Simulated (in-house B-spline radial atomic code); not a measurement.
Spin-orbit splittings of orbital energies (j = l + 1/2 less j = l - 1/2) and ratios of mean radii (lower j over upper j) along the 42-electron series, configuration [Kr] 4d6. Computed with an all-electron radial atomic-structure program (B-spline basis): Dirac-Hartree-Fock, average of the configuration, finite nuclei.

For ions that NIST doesn't list, the configuration is carried over from the isoelectronic series.

```tsv
ion	Z	splitting of 3p (eV)	radius ratio of 3p	splitting of 2p (eV)	radius ratio of 2p	splitting of 4d (eV)	radius ratio of 4d
Rg69+	111	2568.74	0.81733	10316.3	0.7083	151.87	0.96546
Cn70+	112	2708.43	0.81263	10858.9	0.70112	158.85	0.96479
Fl72+	114	3011	0.80284	12033.7	0.68623	173.53	0.96343
Mc73+	115	?	?	?	?	?	?
Lv74+	116	3347.83	0.79248	13341.1	0.67059	189.22	0.96203
Ts75+	117	?	?	?	?	?	?
Og76+	118	3723.52	0.78153	14799.8	0.65415	205.98	0.9606
```

(1) Fill in the row of Mc73+.

(2) Fill in the row of Ts75+.

(3) With what power of Z does the column «splitting of 4d (eV)» change over this range?

Results:

(1) splitting of 3p (eV): 3174.92; radius ratio of 3p: 0.79773; splitting of 2p (eV): 12669.9; radius ratio of 2p: 0.6785; splitting of 4d (eV): 181.24; radius ratio of 4d: 0.96273.

(2) splitting of 3p (eV): 3530.51; radius ratio of 3p: 0.78709; splitting of 2p (eV): 14050.3; radius ratio of 2p: 0.66247; splitting of 4d (eV): 197.46; radius ratio of 4d: 0.96132.

(3) A fit of the logarithm of its size against log Z from Z = 111 to 118 has slope 4.98. An unscreened hydrogenic electron would give 4 at low Z; screening makes the apparent power larger near the neutral end, and relativity raises it again at high Z.

Run times: 7 timed runs behind this needed 0.62 to 0.84 s of wall time each (median 0.69 s), on one thread (processor not recorded).
